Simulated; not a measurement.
Cartesian coordinates in Å:
```
C 0.835 1.612 -0.109
Si 1.067 -0.244 0.086
Al -1.038 -1.497 0.111
O -2.439 -0.563 -0.137
H 0.243 2.014 0.717
H 0.305 1.838 -1.036
H 1.797 2.128 -0.126
H 1.928 -0.760 -1.023
H 1.826 -0.527 1.343
H -1.206 -3.065 0.329
H -3.319 -0.937 -0.153
```

Total charge 0; spin multiplicity 1.

(1) List the CAM-B3LYP/def2-TZVPP orbital energies in eV (the Gaussian-basis code of the program). (Best estimate.)

Results:

(1) The program gave: Occupied: -1800.37, -1526.28, -522.02, -278.27, -144.98, -114.32, -100.30, -100.29, -100.28, -75.06, -74.88, -74.84, -28.65, -21.14, -16.02, -15.38, -12.91, -12.87, -12.24, -10.83, -10.60, -10.59, -10.42, -8.56. Lowest empty: -0.27, 0.69, 1.59, 1.98, 2.88, 2.96, 3.28, 3.47.
